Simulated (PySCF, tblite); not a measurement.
Isomers of C9H8F2, one GFN2-xTB conformer each. Single-point energies are computed at PBE0/pcSseg-1 (PySCF, gas phase, no added dispersion term), electronic only.

```tsv
SMILES	GFN2-xTB relative energy (kcal/mol)
CC1=C[C@@H]2C(F)=C(F)[C@@H]3[C@H]1[C@@H]32	15.2
FCC1=C(F)[C@@H]2C=C[C@@H]3[C@H]1[C@@H]32	16.1
FCC1=C[C@@H]2C=C[C@H]1C=C2F	19.2
FCc1c(F)ccc2c1CC2	0.0
```

Conformers: `[CH3:1][C:2]1=[CH:3][C@@H:4]2[C:5]([F:6])=[C:7]([F:8])[C@@H:9]3[C@H:10]1[C@H:11]23` with C2–C3–C4–C5 90°, C3–C4–C5–F6 82°, C5–C7–C9–C10 57°, C7–C9–C10–C11 -92°; `[F:1][CH2:2][C:3]1=[C:4]([F:5])[C@@H:6]2[CH:7]=[CH:8][C@@H:9]3[C@H:10]1[C@H:11]23` with F1–C2–C3–C4 -129°, C3–C4–C6–C7 89°, C4–C6–C7–C8 -90°, C7–C8–C9–C10 57°, C8–C9–C10–C11 -93°; `[F:1][CH2:2][C:3]1=[CH:4][C@@H:5]2[CH:6]=[CH:7][C@H:8]1[CH:9]=[C:10]2[F:11]` with F1–C2–C3–C4 0°; `[F:1][CH2:2][c:3]1[c:4]([F:5])[cH:6][cH:7][c:8]2[c:9]1[CH2:10][CH2:11]2` with F1–C2–C3–C4 180°.

Q: What does PBE0/pcSseg-1 give for the same structures?

A: 
| SMILES | PBE0/pcSseg-1 E (Eh) | PBE0/pcSseg-1 (kcal/mol) | GFN2-xTB (kcal/mol) | point group |
| --- | --- | --- | --- | --- |
| FCc1c(F)ccc2c1CC2 | -546.75592 | 0.0 | 0.0 | Cs |
| FCC1=C(F)[C@@H]2C=C[C@@H]3[C@H]1[C@@H]32 | -546.71205 | 27.5 | 16.1 | C1 |
| CC1=C[C@@H]2C(F)=C(F)[C@@H]3[C@H]1[C@@H]32 | -546.71049 | 28.5 | 15.2 | C1 |
| FCC1=C[C@@H]2C=C[C@H]1C=C2F | -546.70542 | 31.7 | 19.2 | C1 |

Both levels put the same isomer lowest; measured from each level's own lowest isomer, the values differ by up to 13.3 kcal/mol (CC1=C[C@@H]2C(F)=C(F)[C@@H]3[C@H]1[C@@H]32: 15.2 against 28.5). As drawn, the lowest has an aromatic ring and a four-membered ring, which the highest lacks; the highest has a C=C bond outside aromatic rings, which the lowest lacks. Neighbours under 2.5 kcal/mol apart (FCC1=C(F)[C@@H]2C=C[C@@H]3[C@H]1[C@@H]32 and CC1=C[C@@H]2C(F)=C(F)[C@@H]3[C@H]1[C@@H]32) can change places with a better method, another conformer or zero-point energy.

Q: Which frontier levels, dipoles and rotational constants go with these structures?

A: 
```
                                    SMILES  HOMO (eV, PBE0/pcSseg-1)  LUMO (eV)  dipole (D)       A, B, C (MHz)
                         FCc1c(F)ccc2c1CC2                     -6.95      -0.52        1.41   1370, 1202, 648.2
  FCC1=C(F)[C@@H]2C=C[C@@H]3[C@H]1[C@@H]32                     -6.71      -0.19        2.09   1800, 1037, 794.7
CC1=C[C@@H]2C(F)=C(F)[C@@H]3[C@H]1[C@@H]32                     -6.39       0.13        2.92   1693, 1025, 922.2
               FCC1=C[C@@H]2C=C[C@H]1C=C2F                     -6.18      -0.36        2.07  2016, 827.3, 762.1
```

Q: What happens when harmonic zero-point energies from GFN2-xTB frequencies are added?

A: 
| SMILES | ZPE (kcal/mol) | electronic (kcal/mol) | with ZPE (kcal/mol) |
| --- | --- | --- | --- |
| FCc1c(F)ccc2c1CC2 | 89.6 | 0.0 | 0.0 |
| FCC1=C(F)[C@@H]2C=C[C@@H]3[C@H]1[C@@H]32 | 90.0 | 27.5 | 27.9 |
| CC1=C[C@@H]2C(F)=C(F)[C@@H]3[C@H]1[C@@H]32 | 89.9 | 28.5 | 28.8 |
| FCC1=C[C@@H]2C=C[C@H]1C=C2F | 89.8 | 31.7 | 31.8 |

The zero-point energies span 0.4 kcal/mol. The order is unchanged.

Wall times with 19 atoms in the input: PBE0/pcSseg-1 NMR shielding in PySCF (4 runs), 46 s to 1.9 min each. They ran on one thread of AMD EPYC 7R43 or Arm Neoverse V1. The hosts were shared with other jobs, which can slow a run.
